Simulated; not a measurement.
Isoelectronic series with 24 electrons, all held in the configuration [Ar] 3d6, which need not be the ground one along the series. All-electron calculation, scalar-relativistic Kohn-Sham, SCAN, spin-polarised, spherical densities, finite nucleus; open shells are filled with parallel spins first (spin-orbit coupling, left out, can overturn this in heavy ions); meta-GGA in the generalised Kohn-Sham scheme; Fermi nuclear charge, rms radius of each element as measured or else 0.836 A^(1/3) + 0.57 fm. Program: a radial shooting solver on a logarithmic mesh with Libxc functionals. Total energies (hartree) and orbital eigenvalues (hartree):

ion    E (hartree)    3d down      3d up
Bk73+  -26284.9375  -339.6789  -341.4898
Es75+  -27601.8329  -357.7267  -359.5838
Md77+  -28965.8738  -376.2589  -378.1625
Lr79+  -30379.0488  -395.2778  -397.2280
Db81+  -31844.3667  -414.7853  -416.7822
Bh83+  -33363.9945  -434.7835  -436.8273
Mt85+  -34940.0716  -455.2751  -457.3660
Rg87+  -36576.5391  -476.2620  -478.4001
Mc91+  -40044.6482  -519.7312  -521.9643
Ts93+  -41884.3089  -542.2185  -544.4992

Timing: 10 timed runs behind this took 0.15 to 0.17 s of wall time each (median 0.16 s), on one thread (processor not recorded).
